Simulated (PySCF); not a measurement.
Values are calculated unless marked as measured or tabulated.
# C2H9GeOSi

The system: C2H9GeOSi, a small molecule (built as: C site whose three back bonds go to CH2SiH3, GeH3, OH); neutral, doublet. The structure, one conformer, was relaxed in the gas phase by PBE0-D3(BJ)/def2-SVP. No frequency run checks that it is a minimum.

SMILES: O[C]([GeH3])C[SiH3]

```tsv
atom	x (Å)	y (Å)	z (Å)
C1	-0.676	0.348	-0.460
C2	-0.379	0.194	0.988
Si3	1.490	0.238	1.372
Ge4	-0.929	-1.094	-1.714
O5	-0.473	1.570	-1.029
H6	-0.770	-0.765	1.363
H7	-0.879	0.984	1.587
H8	1.741	0.137	2.844
H9	2.073	1.526	0.882
H10	2.164	-0.896	0.675
H11	-2.019	-0.717	-2.734
H12	-1.357	-2.338	-0.912
H13	0.359	-1.433	-2.501
H14	-0.351	2.235	-0.341
```

EPR values by unrestricted B3LYP, IGLO-III on C O Si, def2-TZVP-core on Ge, pcH-1 on H (-core: s and p functions uncontracted, three tight s functions added).

Predict g and the largest hyperfine couplings. Where does the spin sit?

g = 2.0009, 2.0018, 2.0045. The spin sits on C1 (84 %, bonded to 1 C + 1 Ge + 1 O) by Mulliken populations.
| atom | isotope | isotropic (MHz) | dipolar, principal values (MHz) |
| --- | --- | --- | --- |
| C1 | 13C | 101.0 | -70.1, -67.9, 138.1 |
| Si3 | 29Si | -115.7 | -16.3, 7.6, 8.7 |
| H7 | 1H | 72.0 | -4.4, -3.4, 7.8 |
| H13 | 1H | 73.5 | -2.4, -2.1, 4.4 |
| O5 | 17O | -17.3 | -55.1, 26.5, 28.6 |
| H11 | 1H | 30.9 | -2.9, -2.1, 5.0 |

How do the isotropic couplings move with BHandHLYP?

C1 101.0 to 135.4 MHz, Si3 -115.7 to -110.7 MHz, H7 72.0 to 74.5 MHz, H13 73.5 to 71.3 MHz.

Hyperfine couplings lack scalar relativity, which matters from Cu on.

Of two timed runs behind this (inputs of 14 atoms), the shorter took 2.6 min of wall time and the longer 2.7 min, on one thread of AMD EPYC 7R43. The hosts were shared, so the times are rough.
